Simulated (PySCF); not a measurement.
H6Ge2, charge +1, doublet, at a GFN2-xTB geometry (a state made from the parent by changing its charge; the spin is typed, not shown lowest). Base run: PySCF with DF-B3LYP/aug-cc-pVDZ.

Input for PySCF:
```python
from pyscf import gto, scf, dft
import numpy

mol = gto.M(
    atom='''
Ge   -1.29469349    0.13696748   -0.01998394
Ge    1.29469349   -0.13696748    0.01998394
H    -1.73689031   -0.85395003   -1.06936281
H    -1.48917906    1.58565981   -0.39696865
H    -1.70671536   -0.20986339    1.39019260
H     1.48981544   -1.57304716    0.44218548
H     1.74085897    0.88657228    1.03583544
H     1.70211032    0.16462850   -1.40188207
''',
    basis='aug-cc-pvdz',
    charge=1,
    spin=1,
    verbose=4,
)
print('smallest overlap eigenvalue', numpy.linalg.eigvalsh(mol.intor('int1e_ovlp'))[0])

mf = dft.UKS(mol)
mf.xc = 'b3lyp'
mf = mf.density_fit(auxbasis='def2-universal-jkfit')
mf.kernel()
```

The base run was repeated with changes; each row names its change, and settings that it needs were set with it.

| change | ΔE vs base (mEh) | basis functions | orbitals kept | SCF cycles | outcome |
|---|---|---|---|---|---|
| base | 0.000 | 126 | 126 | 8 | converged |
| remove_linear_dep_ threshold = 1e-8 | 0.000 | 126 | 126 | 8 | converged |
| remove_linear_dep_ threshold = 1e-3 | - | 126 | - | 50 | not converged |
| remove_linear_dep_ threshold = 1e-6 | 0.000 | 126 | 126 | 8 | converged |
| remove_linear_dep_ threshold = 1e-2 | - | 126 | - | 50 | not converged |
| remove_linear_dep_ threshold = 1e-5 | 0.000 | 126 | 126 | 8 | converged |
| cart = on | -3.380 | 132 | 132 | 8 | converged |
| remove_linear_dep_ threshold = 1e-4 | 0.000 | 126 | 126 | 8 | converged |

Open shells are given as the SCF converged; they aren't shown to be the lowest states, and a large step between rows can be another state.
